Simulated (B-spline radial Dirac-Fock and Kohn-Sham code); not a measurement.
## Auger decay of the 2p3/2 hole in Rf³⁺

System: Rf³⁺, [Rn] 5f14 7s1 (predicted ground configuration).

Calculated with a radial B-spline solver, using independent-particle radiative and Coulomb Auger rates from relativistic LDA hole-state orbitals, with Dirac-Fock energies. Kinetic energies are configuration averages from the vacuum level; the two-hole energies are estimated from single-hole states.

```
transition  kinetic energy (eV)  width (meV)  share (%)
   L3-M1M3               8522.3          173        3.3
   L3-M2M3               8967.6          297        5.6
   L3-M1M5               9519.2         82.2        1.6
   L3-M2M5               9971.6         81.9        1.5
   L3-M3M3              10675.2          302        5.7
   L3-M3M4              11369.4          347        6.6
   L3-M3M5              11690.8          408        7.7
   L3-M4M5              12372.2          889       16.8
   L3-M5M5              12690.3          538       10.2
   L3-M3N3              15175.0          133        2.5
   L3-M3N4              15508.7         85.7        1.6
   L3-M3N5              15592.9         99.2        1.9
   L3-M5N3              16188.3         74.6        1.4
   L3-M4N5              16293.4          153        2.9
   L3-M5N4              16522.6          185        3.5
   L3-M5N5              16608.0          214        4.0
```

The listed channels hold 77 % of the non-radiative rate. Summed by principal shells, of 5.30 eV in all: LMM 60.7 %, LMN 28.1 %, LMO 6.3 %, LNN 2.9 %, LNO 1.3 %, LMP 0.4 %.
